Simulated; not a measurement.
Program: an electronic-structure code. Geometries: PBE0-D4/def2-TZVP. ΔE: electronic, gas phase. CBS: MP2 limit from def2 TZ/QZ plus the TZ coupled-cluster correction, frozen cores. Functionals use def2-TZVPP. B3LYP here is the variant with VWN-RPA as its local correlation; programs differ in this.

`[AlH2][CH]1O[SiH2]1` → `[CH2]1O[SiH2][AlH]1`  (isomerisation)

```tsv
level	ΔE (kJ/mol)	difference from CCSD(T)/CBS
r2SCANh-D4	-56.0	-0.5
r2SCAN0-D4	-59.6	-4.1
CAM-B3LYP-D4	-59.2	-3.7
B2PLYP	-54.6	0.9
PBE	-61.5	-6.0
B3LYP	-57.4	-1.9
BHLYP	-63.0	-7.5
HF/def2-SVP	-74.6	-19.1
SCS-MP2/def2-TZVPP	-49.7	5.8
HF/def2-QZVPP	-60.6	-5.1
CCSD(T)/CBS	-55.5	0
```

Largest T1 diagnostic among the species: 0.014.

From PBE to PBE0 (25 % exact exchange), in def2-TZVPP and without D4, ΔE moves by −5.1 kJ/mol. In def2-TZVPP, CCSD(T) changes the Hartree–Fock value by +6.2 kJ/mol (the triples alone add +2.3 kJ/mol) and MP2 changes it by +12.5 kJ/mol.

CCSD(T)/CBS has its own doubt, a few kJ/mol and more with outer-core shells, so smaller differences from it don't rank the levels.

Wall times of runs on species here (9 atoms): CCSD(T)/def2-SVP single point (2 runs), 3 to 3.2 s each; PBE0-D4/def2-TZVP vibrational analysis (2 runs), 2.5 to 2.7 min each. They ran on 2 threads of Arm Neoverse V1. The hosts were shared, so the times are rough. The program was a development build.
